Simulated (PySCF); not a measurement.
## Radial density of Fm²⁺ (fermium, charge +2)

B3LYP, [Rn] 5f11 7s1, one real determinant (an excited configuration). Calculation: PySCF 2.14, in cc-pVDZ-X2C (9s8p6d4f1g, 100 functions); the spin-free X2C one-electron Hamiltonian (Gaussian nucleus).

```tsv
r (bohr)	4πr²ρ (e/bohr)	4πr²(ρα − ρβ)
0.0111	137.6	0.0009
0.0187	136.9	0.0029
0.0314	196.1	0.0084
0.0529	171.7	0.0082
0.0889	184.7	0.1380
0.150	147.2	0.6691
0.252	147.4	0.7399
0.423	62.52	0.2340
0.712	45.92	3.1530
1.20	18.38	2.2032
2.01	4.142	0.4537
3.39	0.4848	0.3720
5.70	0.03963	0.0393
9.59	0.0006415	0.0006
```

Densities and radii are taken from the X2C orbitals without a picture-change correction, which distorts them close to the nucleus.

⟨L²⟩ = 34.01 against 42 for a pure I term, so this real determinant mixes terms. Spin-orbit coupling, absent here, splits the open shell strongly.
